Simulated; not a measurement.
Relaxation path of C2H5FSi2 (intended: SMILES FC1=C([SiH3])[SiH2]1) (unrefined distance-geometry conformer 5). Method: B3LYP (VWN5)/def2-TZVP, restricted.

```xyz
10

F      1.4730    -0.1655    -2.3356
C      0.6892    -0.4296    -1.2319
C      0.0795     0.0110    -0.1362
Si    -0.2494     1.5133     0.9193
Si    -0.2042    -1.7955    -0.3649
H     -0.5485     1.1168     2.2922
H      0.9754     2.3618     0.9758
H     -1.3258     2.2978     0.3316
H      0.5363    -2.6451     0.5567
H     -1.4257    -2.2651    -1.0069
```
Charge 0, spin multiplicity 1.

Energy above the end point at the optimiser's evaluations (trial steps that it rejected included):

(evaluation, kcal/mol): (1, 9.62); (2, 3.03); (3, 0.52); (4, 0.36); (5, 0.26); (6, 0.31); (7, 0.17); (8, 0.14); (9, 0.10); (10, 0.06); (11, 0.03); (12, 0.02); (13, 0.01); (14, 0.03); (15, 0.00); (16, 0.00); (17, 0.00); (18, 0.00); (19, 0.00)

Distances along the way (Å):

```
evaluation  C2–Si5  F1–C2  Si4–H8
----------  ------  -----  ------
1             1.85   1.38    1.46
4             1.79   1.33    1.48
8             1.79   1.33    1.49
11            1.79   1.33    1.48
15            1.79   1.33    1.48
19            1.79   1.33    1.48
```

Outcome: the intended bonds are there; minimum (Cs).
